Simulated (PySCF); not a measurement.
A species of formula C2H9FN2Si2 has this rotational fingerprint, computed with PBE0/def2-SVPD in PySCF (dipole) on a GFN2-xTB geometry, gas phase:

```
Rotational constants : A = 2835, B = 1408, C = 1103 MHz
Dipole components    : |μa| = 2.34 D, |μb| = 0.70 D, |μc| = 0.82 D
Inertial defect      : -79.15 u·Å²
κ                    : -0.65
```

Task: Which candidate fits, each taken in the one conformer that was computed?
A. `[CH2:1]=[N:2][Si@@H:3]([F:4])[CH2:5][SiH2:6][NH2:7]` with C1–N2–Si3–F4 135°, N2–Si3–C5–Si6 -159°, Si3–C5–Si6–N7 54°, C5–Si6–N7–H 74° and -59°
B. `[NH2:1][Si@@H:2]1[CH2:3][C@@H:4]([F:5])[SiH2:6][NH:7]1` with H–N1–Si2–C3 -60° and 165°, N1–Si2–C3–C4 -143°, Si2–C3–C4–F5 -82°, C3–C4–Si6–N7 -25°, C4–Si6–N7–Si2 4°
C. `[NH2:1][Si@@:2]1([F:3])[CH2:4][CH2:5][NH:6][SiH2:7]1` with H–N1–Si2–F3 39° and 178°, N1–Si2–C4–C5 157°, Si2–C4–C5–N6 -41°, C4–C5–N6–Si7 46°, C5–N6–Si7–Si2 -24°
D. `[NH2:1][Si@@H:2]1[CH2:3][C@H:4]([F:5])[SiH2:6][NH:7]1` with H–N1–Si2–C3 178° and 38°, N1–Si2–C3–C4 -91°, Si2–C3–C4–F5 79°, C3–C4–Si6–N7 27°, C4–Si6–N7–Si2 -5°
E. `[CH2:1]=[N:2][NH:3][Si@@H:4]([F:5])[SiH2:6][CH3:7]` with C1–N2–N3–Si4 -172°, N2–N3–Si4–F5 -157°, N3–Si4–Si6–C7 63°
F. `[NH2:1][Si@@:2]1([CH2:3][F:4])[CH2:5][SiH2:6][NH:7]1` with H–N1–Si2–C3 -179° and -37°, N1–Si2–C3–F4 47°

Result: B. It is N[Si@@H]1C[C@@H](F)[SiH2]N1, an asymmetric top, point group C1. The candidates at the same level (rigid rotor, commonest isotopes):

| SMILES | A (MHz) | B (MHz) | C (MHz) | μa (D) | μb (D) | μc (D) | Δ (u·Å²) | point group | rotor |
| --- | --- | --- | --- | --- | --- | --- | --- | --- | --- |
| N[Si@@]1(F)CCN[SiH2]1 | 2557 | 1424 | 1215 | 0.94 | 0.02 | 1.70 | -136.60 | C1 | asymmetric top |
| C=NN[Si@@H](F)[SiH2]C | 1760 | 1422 | 847.1 | 1.26 | 1.16 | 0.54 | -46.02 | C1 | asymmetric top |
| N[Si@@]1(CF)C[SiH2]N1 | 3394 | 1068 | 991.9 | 0.94 | 0.64 | 0.29 | -112.54 | C1 | near-prolate asymmetric top |
| N[Si@@H]1C[C@@H](F)[SiH2]N1 | 2835 | 1408 | 1103 | 2.34 | 0.70 | 0.82 | -79.15 | C1 | asymmetric top |
| C=N[Si@@H](F)C[SiH2]N | 3896 | 896.0 | 780.4 | 2.17 | 1.80 | 0.17 | -46.21 | C1 | near-prolate asymmetric top |
| N[Si@@H]1C[C@H](F)[SiH2]N1 | 2445 | 1603 | 1253 | 0.25 | 1.36 | 0.10 | -118.51 | C1 | asymmetric top |

`C=N[Si@@H](F)C[SiH2]N` has A 37 % too high; `N[Si@@]1(CF)C[SiH2]N1` has B 24 % too low; `N[Si@@]1(F)CCN[SiH2]1` has C 10 % too high; `C=NN[Si@@H](F)[SiH2]C` has A 38 % too low; `N[Si@@H]1C[C@H](F)[SiH2]N1` has B 14 % too high. No structure here is proved a minimum.

Time and hardware: 6 timed runs behind this (TDDFT PBE0/def2-SVPD; inputs of 16 atoms) needed 77 to 94 s of wall time each (median 87 s), on one thread of Arm Neoverse N1. The hosts were shared, so the times are rough.
